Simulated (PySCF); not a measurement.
Compound: C2H12NSi3 (doublet state).
Cartesian coordinates in Å at the GFN2-xTB level; atoms count from 1:
```
atom  x, y, z in Å
C1    -2.0332    1.0859   -0.8338
N2    -1.5105    0.9846    0.5053
Si3   -1.0852   -0.5120    1.2503
Si4    0.4326   -1.5976   -0.1013
C5     1.7020   -0.3822   -0.8431
Si6    2.4757    0.7440    0.4708
H7    -3.1217    0.9558   -0.8749
H8    -1.7910    2.0615   -1.2631
H9    -1.5799    0.3126   -1.4518
H10   -1.8850    1.7106    1.0972
H11   -0.5911   -0.0649    2.5576
H12   -2.2538   -1.3780    1.5376
H13    1.1891   -2.6052    0.6619
H14   -0.1681   -2.3582   -1.2168
H15    1.2161    0.2343   -1.5997
H16    2.4909   -0.9329   -1.3601
H17    3.3781    1.7504   -0.0929
H18    3.1262   -0.0026    1.5453
```

The hyperfine couplings belong to this conformer and change with its torsions.

Identity: `CN[SiH2][SiH2]C[SiH2]` [radical].

Theory: UKS B3LYP, pcH-1 on C H N Si, non-relativistic, mean-field spin-orbit, GIAO in PySCF 2.14.0. Geometry: GFN2-xTB, one conformer, isolated molecule. Couplings are sensitive to structure, and on GFN2-xTB geometries they can be far from those on DFT ones, by a factor of two or more for some ions and for spin on atoms past the first row. The SCF solution wasn't tested for stability.

**Question.** Where do the isotropic ENDOR lines of C5, N2, H15/H16, H17/H18, H11/H12, H7/H8/H9, H10, Si6, Si4 and Si3 fall at 3352.9 mT, to first order?

**Answer.** For S = 1/2 in fast tumbling each set of equivalent nuclei gives two lines, ν± = |νn ± a/2| to first order, with νn = g_N μN B/h and μN/h = 7.62259 MHz/T.

```json
{"nuclei": "C5", "isotope": "13C", "g_N": "1.4048", "νn (MHz)": "35.90", "a_iso (MHz)": "18.04", "lower line (MHz)": "26.88", "upper line (MHz)": "44.93"}
{"nuclei": "N2", "isotope": "14N", "g_N": "0.4038", "νn (MHz)": "10.32", "a_iso (MHz)": "2.62", "lower line (MHz)": "9.01", "upper line (MHz)": "11.63"}
{"nuclei": "H15/H16", "isotope": "1H", "g_N": "5.5857", "νn (MHz)": "142.76", "a_iso (MHz)": "32.86", "lower line (MHz)": "126.33", "upper line (MHz)": "159.19"}
{"nuclei": "H17/H18", "isotope": "1H", "g_N": "5.5857", "νn (MHz)": "142.76", "a_iso (MHz)": "32.65", "lower line (MHz)": "126.43", "upper line (MHz)": "159.08"}
{"nuclei": "H11/H12", "isotope": "1H", "g_N": "5.5857", "νn (MHz)": "142.76", "a_iso (MHz)": "2.57", "lower line (MHz)": "141.47", "upper line (MHz)": "144.04"}
{"nuclei": "H7/H8/H9", "isotope": "1H", "g_N": "5.5857", "νn (MHz)": "142.76", "a_iso (MHz)": "0.79", "lower line (MHz)": "142.36", "upper line (MHz)": "143.16"}
{"nuclei": "H10", "isotope": "1H", "g_N": "5.5857", "νn (MHz)": "142.76", "a_iso (MHz)": "-0.65", "lower line (MHz)": "142.43", "upper line (MHz)": "143.08"}
{"nuclei": "Si6", "isotope": "29Si", "g_N": "-1.1106", "νn (MHz)": "28.38", "a_iso (MHz)": "-461.82", "lower line (MHz)": "202.52", "upper line (MHz)": "259.29"}
{"nuclei": "Si4", "isotope": "29Si", "g_N": "-1.1106", "νn (MHz)": "28.38", "a_iso (MHz)": "-5.99", "lower line (MHz)": "25.39", "upper line (MHz)": "31.38"}
{"nuclei": "Si3", "isotope": "29Si", "g_N": "-1.1106", "νn (MHz)": "28.38", "a_iso (MHz)": "-0.83", "lower line (MHz)": "27.97", "upper line (MHz)": "28.80"}
```

The rows for 13C and 29Si, of low natural abundance, apply to labelled samples.

**Question.** Which pairs are centred on the nuclear Larmor frequency, and which on half the coupling?

**Answer.** Centred on νn, since |a| < 2νn: C5, N2, H15/H16, H17/H18, H11/H12, H7/H8/H9, H10, Si4 and Si3. Centred on |a|/2 and split by 2νn: Si6.

**Question.** At what field would the lower line of Si4 fall to zero frequency?

**Answer.** Where νn = |a|/2, that is B = 2.99 MHz/(1.1106 × 7.62259 MHz/T) = 354 mT, as far as first order holds there.

Class means assume fast exchange of nuclei equivalent by connectivity; if that motion is slow, each nucleus keeps its own coupling. The 1H value of +32.9 MHz is a mean of couplings from 3.1 to 62.6 MHz in this one geometry, not an average over conformers. The 1H value of +2.6 MHz is a mean of couplings from -0.4 to 5.5 MHz in this one geometry, not an average over conformers.

Timing: the PySCF run behind this (18 atoms in its input) took 98 s of wall time on one thread of Arm Neoverse V2, with a peak memory of 0.97 GiB. The host was shared with other jobs, which can slow a run.
